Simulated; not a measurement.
The cluster Si₄C. Total charge 0; singlet. Geometry B3LYP-D4/def2-SVP, basis def2-TZVP.

```xyz
5

Si   -0.207   -1.171    0.782
Si   -0.320   -2.025   -1.356
Si    0.055    0.241   -1.095
Si    0.376    2.323    0.896
C     0.095    0.633    0.772
```

```
run  HOMO (eV)  LUMO (eV)
  A      -5.07      -3.66
  B      -5.51      -3.06
  C      -5.25      -3.63
  D      -5.77      -2.98
```

B3LYP takes the VWN-RPA correlation. Another isomer (singlet) lies 0.41 eV lower at PBE0-D4/def2-TZVP; other spin states weren't run for this one.

Question: The runs used B3LYP, PBE, PBE0, r2SCAN. Estimate which is which.

Answer: A PBE (0 % exact exchange); B B3LYP (20 % exact exchange); C r2SCAN (0 % exact exchange); D PBE0 (25 % exact exchange). Exact exchange lowers occupied and raises empty levels; among semilocal functionals meta-GGAs tend to open the gap a little, and such runs are hard to tell apart. The gap grows from 1.42 eV (PBE) to 2.78 eV (PBE0). The restricted singlet is unstable towards broken spin symmetry in Hartree–Fock (as tested in another run); at PBE-D4/def2-TZVP, B3LYP-D4/def2-TZVP, r2SCAN-D4/def2-TZVP, PBE0-D4/def2-TZVP this wasn't settled.

Wall times with 5 atoms in the input: PBE-D4/def2-TZVP single point, 1.8 s; B3LYP-D4/def2-TZVP single point, 2.4 s; PBE0-D4/def2-TZVP single point, 2.8 s; r2SCAN-D4/def2-TZVP single point, 3.6 s. They ran on 4 threads of Arm Neoverse V1. The times give a sense of scale, and aren't a controlled comparison. The hosts were shared with other jobs. The program was a development build.
